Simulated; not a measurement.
**Nudged elastic band run: ClF₂H₅Sn**

Input:

```yaml
crystal:
  periodic: [false, false, false]
  atoms:
    - { symbol: Sn, position_ang: [-0.992941, -1.144193, -0.061047] }
    - { symbol: Cl, position_ang: [1.454437, -1.178079, -0.149584] }
    - { symbol: H, position_ang: [-1.271188, -2.85505, -0.002798] }
    - { symbol: H, position_ang: [-1.415666, -0.399431, 1.425214] }
    - { symbol: H, position_ang: [-1.544783, -0.476815, -1.540181] }
    - { symbol: H, position_ang: [0.402451, 1.89012, 0.003492] }
    - { symbol: F, position_ang: [-0.520365, 1.726782, -0.206377] }
    - { symbol: H, position_ang: [1.938274, 0.740473, 0.197106] }
    - { symbol: F, position_ang: [1.94968, 1.696293, 0.333977] }
basis:
  gaussian: { orbitals: def2-SVP }
hamiltonian:
  xc: revpbe
  dispersion: d4
neb:
  order_check: false
  images: 6
  f_tol: 0.05
  max_iterations: 60
  climbing: false
  final_atoms:
    - { symbol: Sn, position_ang: [-1.31289736, -0.69030246, -0.19088969] }
    - { symbol: Cl, position_ang: [2.11528916, -1.0228637, 0.72784445] }
    - { symbol: H, position_ang: [-0.63512165, -2.07005143, -0.95193866] }
    - { symbol: H, position_ang: [-1.09495158, -0.49899932, 1.5009144] }
    - { symbol: H, position_ang: [-2.92425724, -0.33972085, -0.71193655] }
    - { symbol: H, position_ang: [0.75476651, 1.57868561, -0.28225232] }
    - { symbol: F, position_ang: [-0.35175199, 0.88807309, -1.02488637] }
    - { symbol: H, position_ang: [1.97981145, 0.29875366, 0.61088758] }
    - { symbol: F, position_ang: [1.4690117, 1.8565254, 0.32205918] }
  initial_path:
    images:
      - { positions_ang: [[-0.992941, -1.144193, -0.061047], [1.454437, -1.178079, -0.149584], [-1.271188, -2.85505, -0.002798], [-1.415666, -0.399431, 1.425214], [-1.544783, -0.476815, -1.540181], [0.402451, 1.89012, 0.003492], [-0.520365, 1.726782, -0.206377], [1.938274, 0.740473, 0.197106], [1.94968, 1.696293, 0.333977]] }
      - { positions_ang: [[-1.04795455, -1.07583943, -0.05935286], [1.46821204, -1.11695546, 0.11820004], [-1.1088171, -2.70291734, -0.25528084], [-1.41413937, -0.53084613, 1.48494694], [-1.81626754, -0.39079022, -1.34644173], [0.50564032, 1.81124452, -0.12295805], [-0.4472425, 1.54984959, -0.36995313], [1.94582953, 0.72891371, 0.28925982], [1.91463817, 1.72744076, 0.26138181]] }
      - { positions_ang: [[-1.10296811, -1.00748587, -0.05765872], [1.48198708, -1.05583191, 0.38598408], [-0.9464462, -2.55078467, -0.50776369], [-1.41261275, -0.66226126, 1.54467987], [-2.08775208, -0.30476544, -1.15270245], [0.60882965, 1.73236904, -0.24940809], [-0.37412, 1.37291718, -0.53352926], [1.95338506, 0.71735442, 0.38141364], [1.87959634, 1.75858852, 0.18878662]] }
      - { positions_ang: [[-1.15798166, -0.9391323, -0.05596458], [1.49576213, -0.99470837, 0.65376812], [-0.78407529, -2.39865201, -0.76024653], [-1.41108612, -0.79367639, 1.60441281], [-2.35923662, -0.21874066, -0.95896318], [0.71201897, 1.65349356, -0.37585814], [-0.30099749, 1.19598477, -0.6971054], [1.96094058, 0.70579513, 0.47356746], [1.84455451, 1.78973628, 0.11619143]] }
      - { positions_ang: [[-1.20368972, -0.8742908, -0.07451353], [1.59016958, -0.97253475, 0.77911504], [-0.69320867, -2.28650935, -0.89583805], [-1.36526978, -0.80790044, 1.61522715], [-2.55630436, -0.19915578, -0.84064254], [0.76234976, 1.60900293, -0.41667876], [-0.27690992, 1.07616921, -0.81403531], [1.96687451, 0.64269236, 0.53267911], [1.77588761, 1.81262662, 0.11448889]] }
      - { positions_ang: [[-1.24009227, -0.81296135, -0.11330559], [1.76520944, -0.98931107, 0.76202484], [-0.67384633, -2.21435671, -0.91453826], [-1.27516371, -0.7049334, 1.5771229], [-2.67895532, -0.24601081, -0.79774054], [0.75982201, 1.59889716, -0.37186994], [-0.30185728, 1.01347051, -0.88431899], [1.97118682, 0.52804613, 0.5587486], [1.67359564, 1.82725955, 0.18367898]] }
      - { positions_ang: [[-1.27649481, -0.75163191, -0.15209764], [1.9402493, -1.00608738, 0.74493464], [-0.65448399, -2.14220407, -0.93323846], [-1.18505765, -0.60196636, 1.53901865], [-2.80160628, -0.29286583, -0.75483855], [0.75729426, 1.58879138, -0.32706113], [-0.32680464, 0.9507718, -0.95460268], [1.97549913, 0.4133999, 0.58481809], [1.57130367, 1.84189247, 0.25286908]] }
      - { positions_ang: [[-1.31289736, -0.69030246, -0.19088969], [2.11528916, -1.0228637, 0.72784445], [-0.63512165, -2.07005143, -0.95193866], [-1.09495158, -0.49899932, 1.5009144], [-2.92425724, -0.33972085, -0.71193655], [0.75476651, 1.57868561, -0.28225232], [-0.35175199, 0.88807309, -1.02488637], [1.97981145, 0.29875366, 0.61088758], [1.4690117, 1.8565254, 0.32205918]] }
```

Run as:

```bash
$ dft run input.yaml --threads 2 --pin off --max-ram 3072MiB --backend cpu --events-out ev --progress --plain --runs-dir out
```

Output, in part (warnings, iteration lines, the closing report on the highest movable image, with atoms numbered from 0):

```
NEB end point (image 0): max|allowed force component| = 1.024e-2 eV/Å (the criterion of neb.relax_end_points is 1.000e-2)
NEB end point (image 7): max|allowed force component| = 2.012e-2 eV/Å (the criterion of neb.relax_end_points is 1.000e-2)
NEB iter   1: max|band force component| = 1.772e0 eV/Å  barrier→ = 0.8771 eV  barrier← = 0.6252 eV  Δτ_max = 0.2000 Å  (201 SCF iters)
NEB iter   2: max|band force component| = 1.059e0 eV/Å  barrier→ = 0.5877 eV  barrier← = 0.3358 eV  Δτ_max = 0.1972 Å  (181 SCF iters)
NEB iter   3: max|band force component| = 6.307e-1 eV/Å  barrier→ = 0.5693 eV  barrier← = 0.3174 eV  Δτ_max = 0.0848 Å  (171 SCF iters)
NEB iter   4: max|band force component| = 4.993e-1 eV/Å  barrier→ = 0.5464 eV  barrier← = 0.2945 eV  Δτ_max = 0.0599 Å  (165 SCF iters)
NEB iter   5: max|band force component| = 3.127e-1 eV/Å  barrier→ = 0.5433 eV  barrier← = 0.2914 eV  Δτ_max = 0.1061 Å  (162 SCF iters)
NEB iter   6: max|band force component| = 2.855e-1 eV/Å  barrier→ = 0.5376 eV  barrier← = 0.2857 eV  Δτ_max = 0.0597 Å  (162 SCF iters)
NEB iter   7: max|band force component| = 2.026e-1 eV/Å  barrier→ = 0.5392 eV  barrier← = 0.2872 eV  Δτ_max = 0.0415 Å  (164 SCF iters)
NEB iter   8: max|band force component| = 1.272e-1 eV/Å  barrier→ = 0.5316 eV  barrier← = 0.2797 eV  Δτ_max = 0.1951 Å  (162 SCF iters)
NEB iter   9: max|band force component| = 8.397e-1 eV/Å  barrier→ = 0.5088 eV  barrier← = 0.2569 eV  Δτ_max = 0.0925 Å  (167 SCF iters)
NEB iter  10: max|band force component| = 3.837e-1 eV/Å  barrier→ = 0.4901 eV  barrier← = 0.2382 eV  Δτ_max = 0.0534 Å  (162 SCF iters)
NEB iter  11: max|band force component| = 1.610e-1 eV/Å  barrier→ = 0.4673 eV  barrier← = 0.2154 eV  Δτ_max = 0.1004 Å  (158 SCF iters)
NEB iter  12: max|band force component| = 3.546e-1 eV/Å  barrier→ = 0.4743 eV  barrier← = 0.2224 eV  Δτ_max = 0.0373 Å  (164 SCF iters)
NEB iter  13: max|band force component| = 1.157e-1 eV/Å  barrier→ = 0.4739 eV  barrier← = 0.2220 eV  Δτ_max = 0.0503 Å  (162 SCF iters)
NEB iter  14: max|band force component| = 1.078e-1 eV/Å  barrier→ = 0.4581 eV  barrier← = 0.2062 eV  Δτ_max = 0.0225 Å  (159 SCF iters)
NEB iter  15: max|band force component| = 4.485e-2 eV/Å  barrier→ = 0.4552 eV  barrier← = 0.2033 eV  Δτ_max = 0.0000 Å  (318 SCF iters)
Total energy: -23858.76072437 eV, -876.7932845717 hartree
Atom 0 at    -1.160376    -0.771502    -0.098645 Å, force    -0.089761     0.090217    -0.039752 eV/Å
Atom 1 at     1.749575    -0.935479     0.428319 Å, force     0.153908     0.059290     0.077122 eV/Å
Atom 2 at    -0.687354    -2.327343    -0.686283 Å, force     0.079447     0.118259    -0.036206 eV/Å
Atom 3 at    -1.327344    -0.597693     1.604985 Å, force     0.021459     0.024760    -0.018768 eV/Å
Atom 4 at    -2.554530    -0.269630    -0.987191 Å, force    -0.170602    -0.035400     0.014146 eV/Å
Atom 5 at     0.766470     1.584211    -0.219034 Å, force     0.145923     0.049190     0.088808 eV/Å
Atom 6 at    -0.304562     1.024661    -0.753772 Å, force    -0.046927    -0.165602    -0.038972 eV/Å
Atom 7 at     1.875007     0.475413     0.433894 Å, force     0.004628    -0.222780     0.012276 eV/Å
Atom 8 at     1.643012     1.817461     0.277529 Å, force    -0.098076     0.082066    -0.058653 eV/Å
Dipole moment:    -0.442858    -0.267781     0.044721 e Å
```

The run converged. No image climbed, so the highest image needn't sit at the top of the path. The orbitals stay closed-shell, which can raise the energy where a bond breaks towards radicals; this wasn't checked here.

Final band (atoms are numbered from 1 in the order of the input):

```
image  path coordinate (Å)  energy (kcal/mol)  Sn1–Cl2 (Å)  H6–F7 (Å)  H8–F9 (Å)
    0                 0.00                0.0         2.45       0.96       0.97
    1                 0.51                0.5         2.45       0.96       0.97
    2                 1.02                2.7         2.47       0.97       0.97
    3                 1.53                6.3         2.53       0.98       0.99
    4                 2.04               10.4         2.66       1.04       1.05
    5                 2.55               10.5         2.96       1.32       1.37
    6                 3.06                6.6         3.33       1.47       1.59
    7                 3.57                5.8         3.56       1.50       1.66
```

Time of the run: 2.5 min on 2 threads of Arm Neoverse V1, with other jobs on the host, peak memory 0.14 GiB.
